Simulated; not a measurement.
A set of 12 reactions (substitution), with CCSD(T)/CBS values in kJ/mol:

```
                                                                              reaction     ΔE
                                 `BN([SiH3])C=C` + `C1=CN1` → `C=CN1C=C1` + `BN[SiH3]`   -3.9
                                `FC[C@@H](F)[C@H](F)CF` + `OBF` → `FBOCF` + `FCC(F)CF`   37.8
                      `F[CH2][GeH]1[O][SiH2]1` + CH₃NH₂ → `CNCF` + `[O]1[SiH2][GeH2]1`   -7.7
      `C[O][W](=[O])(=[O])[F]` + `CC(O)(O)F` → `COC(C)(O)F` + `[O]=[W](=[O])([OH])[F]`    9.2
                                                  `N=CCS` + `C#CO` → `C#COC=N` + CH₃SH    1.2
                                  `C#CC[SiH](F)Cl` + `C#CN` → `C#CCNC#C` + `F[SiH2]Cl`   81.7
                                               `CO[SiH2]CF` + H₂S → `CO[SiH2]CS` + H–F  -65.3
                                      `BC#CBO` + `[OH][AlH2]` → `BC#C[O][AlH2]` + `BO`  127.2
                                `[NH2][GeH2][CH]=O` + `NBN` → `NBNC=O` + `[NH2][GeH3]`  -48.0
                                         `BOC(N)S` + `O[SiH3]` → `NC(S)O[SiH3]` + `BO`   -0.7
`C[O][W](=[O])(=[O])[F]` + `N[Si](N)(F)F` → `CN[Si](N)(F)F` + `[O]=[W](=[O])([OH])[F]`   -2.1
                                          `FC1([SeH])C=N1` + NH₃ → `NC1(F)C=N1` + H₂Se   -8.6
```

Program: an electronic-structure code. Geometries: PBE0-D4/def2-TZVP. ΔE: electronic, gas phase. CCSD(T)/CBS adds triple-zeta CCSD(T) − MP2 to the extrapolated MP2 energy (def2 sets, frozen cores). This one scheme is used for every species. DFT in def2-TZVPP. B3LYP here is the variant with VWN-RPA as its local correlation; programs differ in this. def2 core potentials past Kr. For Ge, Se, W outer-core shells are correlated without core-valence functions, which leaves a few kJ/mol of doubt a bond. Scalar relativity is left out up to krypton. Each species was taken in one conformer, which may not be the lowest.

Problem. Give the mean, mean absolute and largest difference (level minus CCSD(T)/CBS, kJ/mol) for: PBE0-D4, B3LYP-D4, ωB97X-V, ωB97M-V, B2PLYP, r2SCAN, B3LYP, MP2/def2-TZVPP, HF/def2-QZVPP, MP2/def2-QZVPP, SCS-MP2/def2-QZVPP, HF/CBS(def2), MP2/CBS(def2), CCSD/CBS(def2). (Best estimate.)

Solution. The program gave:
| level | mean | mean absolute | largest |
| --- | --- | --- | --- |
| PBE0-D4 | -3.0 | 4.7 | -13.4 |
| B3LYP-D4 | -1.6 | 5.4 | 15.6 |
| ωB97X-V | -2.8 | 5.5 | 16.0 |
| ωB97M-V | -1.4 | 3.9 | 11.8 |
| B2PLYP | -1.3 | 5.4 | 14.4 |
| r2SCAN | -2.4 | 5.8 | 13.3 |
| B3LYP | -1.4 | 7.9 | 25.2 |
| MP2/def2-TZVPP | -1.1 | 2.4 | -7.9 |
| HF/def2-QZVPP | -4.0 | 11.6 | 29.9 |
| MP2/def2-QZVPP | -0.7 | 2.5 | -11.3 |
| SCS-MP2/def2-QZVPP | -0.7 | 2.0 | -4.0 |
| HF/CBS(def2) | -4.0 | 11.6 | 29.8 |
| MP2/CBS(def2) | -0.3 | 2.8 | -13.7 |
| CCSD/CBS(def2) | 0.0 | 1.0 | 3.6 |

The largest T1 diagnostic in the set is 0.023, for `[O]=[W](=[O])([OH])[F]` (customary mark 0.02).

CCSD(T)/CBS is a level of theory with its own doubt, and the functionals carry their triple-zeta basis error, so these figures describe this set and don't rank the functionals.

Wall-clock times of runs on species here (2 to 14 atoms): PBE0-D4/def2-TZVPP single point (45 runs), 0.15 to 15 s each on 2 to 4 threads, plus one NVIDIA H100 GPU for 3 of the runs; B97M-V/def2-TZVPP single point (35 runs), 0.45 to 23 s each on 2 to 4 threads, plus one NVIDIA H100 GPU for 2 of the runs; wB97M-V/def2-TZVPP single point (45 runs), 0.55 to 32 s each on 2 to 4 threads, plus one NVIDIA H100 GPU for 3 of the runs; CCSD(T)/def2-QZVPP single point (11 runs), 0.75 s to 2.9 min each on 2 to 4 threads, plus one NVIDIA H100 GPU for one of the runs; MP2/def2-QZVPP single point (34 runs), 2.9 to 60 s each on 2 to 4 threads, plus one NVIDIA H100 GPU for 3 of the runs; CCSD(T)/def2-TZVPP single point (45 runs), 0.25 s to 7.4 min each on 2 to 4 threads, plus one NVIDIA H100 GPU for 3 of the runs. They ran on various AMD EPYC, Arm Neoverse and Intel Xeon processors (where recorded). Some hosts and some GPUs were shared with other jobs. The program was a development build.
